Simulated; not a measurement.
Calculated with an electronic-structure code (gas phase, PBE0-D4/def2-TZVP geometries, no zero-point term in ΔE). CCSD(T)/CBS is the MP2 limit (def2-TZVPP, def2-QZVPP) plus CCSD(T) − MP2 in def2-TZVPP, frozen cores. Functionals use def2-TZVPP. One conformer a species, not always the lowest.

Reaction (ligand exchange at a B–N bond): `BNC(C)O` + `OC(F)Cl` → `BOC(F)Cl` + `CC(N)O`

| level | ΔE (kcal/mol) | difference from CCSD(T)/CBS |
| --- | --- | --- |
| PBE-D4 | 8.8 | 2.0 |
| r2SCAN-D4 | 7.9 | 1.1 |
| B2PLYP | 6.8 | 0.0 |
| PBE | 8.6 | 1.8 |
| r2SCAN | 7.9 | 1.1 |
| HF/def2-TZVPP | 4.4 | -2.4 |
| CCSD/def2-TZVPP | 6.3 | -0.5 |
| HF/def2-QZVPP | 4.2 | -2.6 |
| SCS-MP2/def2-QZVPP | 6.3 | -0.5 |
| CCSD/CBS(def2) | 6.4 | -0.4 |
| CCSD(T)/CBS | 6.8 | 0 |

Largest T1 diagnostic among the species: 0.013.

In def2-TZVPP, CCSD(T) changes the Hartree–Fock value by +2.3 kcal/mol (the triples alone add +0.4 kcal/mol) and MP2 changes it by +2.6 kcal/mol.

CCSD(T)/CBS has its own doubt, a few kJ/mol and more with outer-core shells, so smaller differences from it don't rank the levels.

Wall-clock times of runs on species here (6 to 13 atoms): PBE-D4/def2-TZVPP single point (4 runs), 1.5 to 3.5 s each; CCSD(T)/def2-TZVPP single point (4 runs), 29 s to 2.7 min each. They ran on 2 to 4 threads of Arm Neoverse V1 or Arm Neoverse V2. The hosts were shared with other jobs. The program was a development build.
